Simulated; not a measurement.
Results of a calculation; reference values are marked as such.
Trend from Fe to Hs: ionisation energy by Delta-SCF between NIST ground configurations, and size. Level of theory: Dirac Kohn-Sham, PBE, spin-unpolarised, spherical densities, finite nucleus; open shells are shared between the two j in proportion to 2j + 1; Fermi nuclear charge, rms radius of each element as measured or else 0.836 A^(1/3) + 0.57 fm (a radial shooting solver on a logarithmic mesh with Libxc functionals).

\begin{tabular}{lrrrrrrrr}
species & configuration & IE (eV) & NIST (eV) & kind & -e(HOMO) (eV) & outermost & <r> outermost (bohr) & r at 0.001 e/bohr^3 (bohr) \\ \hline
Fe & [Ar] 3d6 4s2 & 8.729 & 7.902 & exp. & 5.292 (4s1/2) & 4s1/2 & 2.99 & 4.46 \\
Ru & [Kr] 4d7 5s1 & 7.294 & 7.361 & exp. & 4.240 (5s1/2) & 5s1/2 & 3.39 & 4.50 \\
Os & [Xe] 4f14 5d6 6s2 & 9.581 & 8.438 & exp. & 5.857 (5d5/2) & 6s1/2 & 2.98 & 4.61 \\
Hs & [Rn] 5f14 6d6 7s2 & 9.593 & 7.6 & semi-emp. & 4.490 (6d5/2) & 7s1/2 & 2.79 & 4.64 \\
\end{tabular}

Reference values: NIST Atomic Spectra Database (exp. = measured, semi-emp. = semi-empirical, theory = theoretical value adopted there). Spin polarisation and multiplet splitting are left out, so open shells lie too high by an amount that depends on their filling. Sharing an open shell by 2j + 1 raises it above the true ground level by a part of the spin-orbit splitting, which enters the differences from NIST.

Beside tabulated values, note that spin-unpolarised runs miss the spin-polarisation part of the exchange energy of open shells.

Time and hardware: 8 timed runs behind this took 0.07 to 0.19 s of wall time each (median 0.13 s), on one thread (processor not recorded).
